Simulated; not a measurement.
Results of a calculation; reference values are marked as such.
Ts, configuration [Rn] 5f14 6d10 7s2 7p4 7d1 (a chosen configuration; the ground configuration is not known).

Code: a radial shooting solver on a logarithmic mesh with Libxc functionals. Model: Dirac Kohn-Sham, PBEsol, spin-unpolarised, spherical densities, point nucleus; open shells fill j = l - 1/2 first.

Energy parts (eV):
| part | energy |
|---|---|
| total | -1464713.99 |
| kinetic | 2314068.32 |
| electron-nucleus | -4267607.16 |
| Hartree | 509638.47 |
| exchange-correlation | -20813.61 |

Orbitals (lengths in bohr, moments of r in powers of bohr; r(90%) holds 90 % of the orbital's charge):
orbital  occ.  eigenvalue (eV)   <1/r>  r(90%)      <r^2>  small-component weight
1s1/2       2        -219066.5   222.4  0.0171  0.0001163                2.37e-01
2s1/2       2        -45606.04   60.58  0.0593   0.001643                5.91e-02
2p1/2       2        -44162.91   59.90  0.0497   0.001043                5.92e-02
2p3/2       4        -29987.91   30.31  0.0692   0.002199                4.26e-02
3s1/2       2        -12343.43   20.57   0.146    0.01107                2.07e-02
3p1/2       2        -11722.49   20.30   0.139   0.009659                2.07e-02
3p3/2       4        -8261.742   12.43   0.174    0.01570                1.57e-02
3d3/2       4        -7441.455   12.32   0.154    0.01143                1.56e-02
3d5/2       6        -6894.471   11.32   0.162    0.01292                1.47e-02
4s1/2       2        -3616.679   8.578   0.301    0.04993                8.16e-03
4p1/2       2        -3326.054   8.397   0.300    0.04846                8.03e-03
4p3/2       4        -2324.765   5.742   0.364    0.07244                6.13e-03
4d3/2       4        -1921.592   5.575   0.359    0.06817                5.89e-03
4d5/2       6        -1770.805   5.215   0.375    0.07472                5.53e-03
4f5/2       6        -1243.555   5.008   0.355    0.06296                5.17e-03
4f7/2       8        -1198.544   4.875   0.362    0.06579                5.02e-03
5s1/2       2        -992.6129   3.936   0.580     0.1902                3.18e-03
5p1/2       2        -863.2854   3.794   0.593     0.1969                3.05e-03
5p3/2       4        -566.6579   2.773   0.717     0.2890                2.26e-03
5d3/2       4        -392.9859   2.576   0.763     0.3194                2.01e-03
5d5/2       6        -353.1073   2.426   0.798     0.3497                1.87e-03
5f5/2       6        -145.1661   2.091   0.924     0.4444                1.44e-03
5f7/2       8        -136.0342   2.036   0.946     0.4653                1.39e-03
6s1/2       2        -210.1406   1.783    1.15     0.7455                1.03e-03
6p1/2       2        -161.3219   1.659    1.22     0.8365                9.18e-04
6p3/2       4         -91.9511   1.229    1.53      1.307                6.06e-04
6d3/2       4         -37.1529  0.9984    1.91      1.945                4.11e-04
6d5/2       6         -30.9149  0.9293    2.04      2.215                3.62e-04
7s1/2       2         -27.8177  0.7118    2.65      3.857                2.11e-04
7p1/2       2         -15.6950  0.6008    3.15      5.307                1.51e-04
7p3/2       2          -7.3533  0.4203    4.41      10.16                7.51e-05
7d3/2       1          -0.6657  0.1614    12.7      76.08                8.37e-06
7d5/2       0          -0.5903  0.1463    13.6      88.30                6.53e-06

The highest occupied level is 7d3/2 at -0.666 eV. The density falls to 0.001 e/bohr^3 at r = 4.78 bohr.

Time and hardware: the run behind this took 0.29 s of wall time on one thread (processor not recorded).
